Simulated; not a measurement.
A geometry optimisation was started from the structure below. [CCl2(CH3)]+, start shape: T-shaped; pre-relaxed with PBE-D3(BJ)/def2-TZVP. The geometry shown is the pre-relaxed one.

```xyz
7

C     -0.7565     0.0002     0.0149
Cl    -1.6262    -0.0005     1.4239
Cl    -1.5840     0.0002    -1.4233
C      0.7073     0.0001     0.0284
H      1.1174     0.0003     1.0428
H      1.0707    -0.8758    -0.5430
H      1.0711     0.8754    -0.5436
```
Charge +1, spin multiplicity 1.

Problem. Describe the outcome of relaxing it with frozen-core MP2/def2-TZVP, restricted as run.

Solution. After 8 energy evaluations the energy has fallen by 1.75 kJ/mol and the intended bonds are there, in a shape that is trigonal planar. The end point (Cs): first-order saddle, 76i cm⁻¹. The lowest imaginary mode moves mainly H6, H7, H5. The symmetry of the start probably held the run here.
Displaced along the imaginary mode, the structure relaxes by a further 0.38 kJ/mol and now the bonds are those of the previous point, in a shape that is trigonal planar (now against before: another conformation, Cl–C–C–H torsions 28/89/154° against 0/57/123/180°). The end point (Cs): minimum.

Final geometry:
Bond lengths (Å): C1–Cl2 1.639, C1–Cl3 1.639, C1–C4 1.467, C4–H5 1.089, C4–H6 1.103, C4–H7 1.089; angles (°): Cl2–C1–Cl3 118.9, Cl2–C1–C4 120.5, Cl3–C1–C4 120.5, C1–C4–H5 111.3, C1–C4–H6 105.8, C1–C4–H7 111.3, H5–C4–H6 107.6, H5–C4–H7 112.8, H6–C4–H7 107.6.

Bonds are judged by distance (1.2 times the sum of covalent radii, 1.32 for bridging hydrogen, 1.5 where pieces are held stiffly; atoms across a flat four-ring of two O, N, S or halogen bridges, and doubly bridged s-block atoms, are not joined).
